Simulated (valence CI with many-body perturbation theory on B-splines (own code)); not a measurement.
## Cn62+: E2, M1 decay

Computed by configuration interaction combined with many-body perturbation theory (CI+MBPT): four valence electrons over a frozen Dirac-Fock core [Kr] 4d10, radial functions for each j: 8 s, 8 p, 9 d, 9 f, 6 g, 3 h, 2 i, with the one-electron correlation potential Σ1 (screened to all orders), the two-electron term Σ2, the three-electron term Σ3, Breit, model QED; selected single and double excitations, second order for the rest, scaled by the run's own slope (own B-spline code, finite nucleus).

The last digits are not significant, and no measured levels were compared; by estimate large intervals hold to a few tenths of a per cent, small ones and those within an open d or f shell to about a per cent. Only levels of the ground parity were solved; by the run's estimate the other parity begins above the list, which can be wrong where configurations are misplaced. The start configuration was taken from a lighter ion of the sequence.

Lines 51 to 100 of 120 in falling wavelength, among levels below 1024200 cm⁻¹, chosen from the decays that carry over 1 % of a level's rate. Wavelengths and rates use the calculated energies. Electric multipoles are in the length gauge, E1 and E2 with the static RPA response of the core. Weak lines are less certain than strong ones. Lines between different terms over intervals too small for the method are left out, as are lines whose strength nearly cancels. Branching is blank where the lifetime is uncertain.

Levels are named by their leading jj configuration (3d3/2^4 stands for four electrons in 3d with j = 3/2), which in mixed levels can hold well under half, so a name can repeat and another be missing. Letters in brackets count levels of one name in rising energy.

| λ vac (Å) | Upper | Lower | Type | A (s⁻¹) | Branch % |
| --- | --- | --- | --- | --- | --- |
| 309.7 | (4f5/2^2 4f7/2^2) J=7 [a] | (4f5/2^3 4f7/2) J=6 [a] | M1 | 5.80e+05 | 60.0 |
| 309.1 | (4f5/2^2 4f7/2^2) J=4 [b] | (4f5/2^3 4f7/2) J=5 [b] | M1 | 5.96e+04 | 6.5 |
| 307.9 | (4f5/2^2 4f7/2^2) J=8 [a] | (4f5/2^3 4f7/2) J=8 | M1 | 6.00e+05 | 68.0 |
| 307.3 | (4f5/2^3 4f7/2) J=2 [a] | (4f5/2^4) J=2 | M1 | 4.48e+05 | 100.0 |
| 304.1 | (4f5/2^2 4f7/2^2) J=8 [a] | (4f5/2^3 4f7/2) J=7 | M1 | 2.82e+05 | 32.0 |
| 302.3 | (4f5/2^2 4f7/2^2) J=2 [a] | (4f5/2^3 4f7/2) J=3 [b] | M1 | 3.18e+05 | 21.7 |
| 301.9 | (4f5/2^2 4f7/2^2) J=1 [a] | (4f5/2^3 4f7/2) J=2 [b] | M1 | 4.83e+05 | 49.6 |
| 299.6 | (4f5/2^2 4f7/2^2) J=2 [b] | (4f5/2^3 4f7/2) J=2 [b] | M1 | 7.55e+05 | 61.5 |
| 299.6 | (4f5/2^2 4f7/2^2) J=4 [a] | (4f5/2^3 4f7/2) J=3 [a] | M1 | 4.07e+05 | 22.8 |
| 299.5 | (4f5/2^3 4f7/2) J=3 [b] | (4f5/2^4) J=2 | M1 | 9.89e+05 | 95.7 |
| 299.3 | (4f5/2^2 4f7/2^2) J=6 [b] | (4f5/2^3 4f7/2) J=5 [b] | M1 | 2.28e+05 | 41.6 |
| 298.2 | (4f5/2^2 4f7/2^2) J=3 [a] | (4f5/2^3 4f7/2) J=3 [b] | M1 | 5.78e+04 | 4.2 |
| 297.9 | (4f5/2^2 4f7/2^2) J=5 [b] | (4f5/2^3 4f7/2) J=5 [b] | M1 | 3.78e+05 | 57.8 |
| 296.0 | (4f5/2^2 4f7/2^2) J=4 [c] | (4f5/2^3 4f7/2) J=5 [b] | M1 | 2.95e+04 | 2.2 |
| 290.8 | (4f5/2^2 4f7/2^2) J=2 [a] | (4f5/2^3 4f7/2) J=3 [a] | M1 | 2.67e+05 | 18.2 |
| 290.8 | (4f5/2^2 4f7/2^2) J=3 [a] | (4f5/2^3 4f7/2) J=2 [a] | M1 | 7.79e+05 | 56.9 |
| 290.7 | (4f5/2^2 4f7/2^2) J=5 [a] | (4f5/2^3 4f7/2) J=6 [a] | M1 | 4.80e+04 | 3.5 |
| 289.1 | (4f5/2^2 4f7/2^2) J=6 [a] | (4f5/2^3 4f7/2) J=5 [a] | M1 | 1.67e+06 | 91.2 |
| 287.7 | (4f5/2^3 4f7/2) J=4 [a] | (4f5/2^4) J=4 | M1 | 7.84e+05 | 99.9 |
| 287.1 | (4f5/2^2 4f7/2^2) J=3 [a] | (4f5/2^3 4f7/2) J=3 [a] | M1 | 3.97e+05 | 29.0 |
| 285.9 | (4f5/2^2 4f7/2^2) J=2 [b] | (4f5/2^3 4f7/2) J=3 [b] | M1 | 1.11e+05 | 9.0 |
| 285.8 | (4f5/2^3 4f7/2) J=2 [b] | (4f5/2^4) J=2 | M1 | 1.57e+05 | 99.7 |
| 279.1 | (4f5/2^2 4f7/2^2) J=2 [b] | (4f5/2^3 4f7/2) J=2 [a] | M1 | 3.56e+05 | 29.0 |
| 278.6 | (4f5/2^2 4f7/2^2) J=2 [c] | (4f5/2^3 4f7/2) J=2 [b] | M1 | 9.12e+04 | 6.9 |
| 278.1 | (4f5/2^2 4f7/2^2) J=2 [a] | (4f5/2^3 4f7/2) J=1 [a] | M1 | 8.63e+05 | 58.9 |
| 276.6 | (4f5/2^2 4f7/2^2) J=4 [b] | (4f5/2^3 4f7/2) J=3 [b] | M1 | 4.30e+05 | 47.1 |
| 276.6 | (4f5/2^2 4f7/2^2) J=9 | (4f5/2^3 4f7/2) J=8 | M1 | 6.17e+05 | 100.0 |
| 273.2 | (4f5/2^2 4f7/2^2) J=4 [a] | (4f5/2^3 4f7/2) J=4 [a] | M1 | 1.06e+06 | 59.1 |
| 272.6 | (4f5/2^2 4f7/2^2) J=5 [a] | (4f5/2^3 4f7/2) J=4 [a] | M1 | 8.61e+05 | 62.4 |
| 271.7 | (4f5/2^2 4f7/2^2) J=3 [b] | (4f5/2^3 4f7/2) J=2 [b] | M1 | 1.42e+05 | 22.2 |
| 271.3 | (4f5/2^2 4f7/2^2) J=8 [b] | (4f5/2^3 4f7/2) J=8 | M1 | 4.74e+03 | 1.6 |
| 270.0 | (4f5/2^3 4f7/2) J=6 [a] | (4f5/2^4) J=4 | E2 | 5.84e+01 | 2.2 |
| 268.3 | (4f5/2^2 4f7/2^2) J=8 [b] | (4f5/2^3 4f7/2) J=7 | M1 | 2.89e+05 | 97.9 |
| 267.0 | (4f5/2^2 4f7/2^2) J=4 [b] | (4f5/2^3 4f7/2) J=3 [a] | M1 | 1.98e+05 | 21.6 |
| 266.7 | (4f5/2^2 4f7/2^2) J=2 [c] | (4f5/2^3 4f7/2) J=3 [b] | M1 | 2.52e+05 | 19.1 |
| 266.1 | (4f5/2^2 4f7/2^2) J=4 [c] | (4f5/2^3 4f7/2) J=3 [b] | M1 | 9.96e+05 | 73.7 |
| 265.9 | (4f5/2^2 4f7/2^2) J=1 [a] | (4f5/2^3 4f7/2) J=1 [a] | M1 | 4.86e+05 | 50.0 |
| 263.3 | (4f5/2^3 4f7/2) J=3 [a] | (4f5/2^4) J=4 | M1 | 2.97e+05 | 92.6 |
| 262.8 | (4f5/2^2 4f7/2^2) J=3 [a] | (4f5/2^3 4f7/2) J=4 [a] | M1 | 5.80e+04 | 4.2 |
| 260.7 | (4f5/2^2 4f7/2^2) J=2 [c] | (4f5/2^3 4f7/2) J=2 [a] | M1 | 3.96e+05 | 30.1 |
| 260.4 | (4f5/2^2 4f7/2^2) J=3 [b] | (4f5/2^3 4f7/2) J=3 [b] | M1 | 1.15e+05 | 18.0 |
| 257.7 | (4f5/2^2 4f7/2^2) J=2 [c] | (4f5/2^3 4f7/2) J=3 [a] | M1 | 4.05e+05 | 30.8 |
| 257.5 | (4f5/2^2 4f7/2^2) J=6 [b] | (4f5/2^3 4f7/2) J=7 | M1 | 2.06e+04 | 3.8 |
| 257.2 | (4f5/2^2 4f7/2^2) J=4 [c] | (4f5/2^3 4f7/2) J=3 [a] | M1 | 1.03e+05 | 7.6 |
| 254.7 | (4f5/2^2 4f7/2^2) J=3 [b] | (4f5/2^3 4f7/2) J=2 [a] | M1 | 1.39e+05 | 21.8 |
| 254.6 | (4f5/2^3 4f7/2) J=3 [b] | (4f5/2^4) J=4 | M1 | 4.38e+04 | 4.2 |
| 253.5 | (4f5/2^2 4f7/2^2) J=6 [b] | (4f5/2^3 4f7/2) J=6 [a] | M1 | 2.61e+05 | 47.7 |
| 252.5 | (4f5/2^2 4f7/2^2) J=5 [b] | (4f5/2^3 4f7/2) J=6 [a] | M1 | 2.25e+05 | 34.5 |
| 252.2 | (4f5/2^2 4f7/2^2) J=7 [b] | (4f5/2^3 4f7/2) J=8 | M1 | 1.85e+05 |  |
| 251.8 | (4f5/2^2 4f7/2^2) J=3 [b] | (4f5/2^3 4f7/2) J=3 [a] | M1 | 3.82e+04 | 6.0 |

The run behind this took 3.3 min of wall time on one thread of Intel Xeon at 2.3 GHz. The host was shared, so the time is rough.
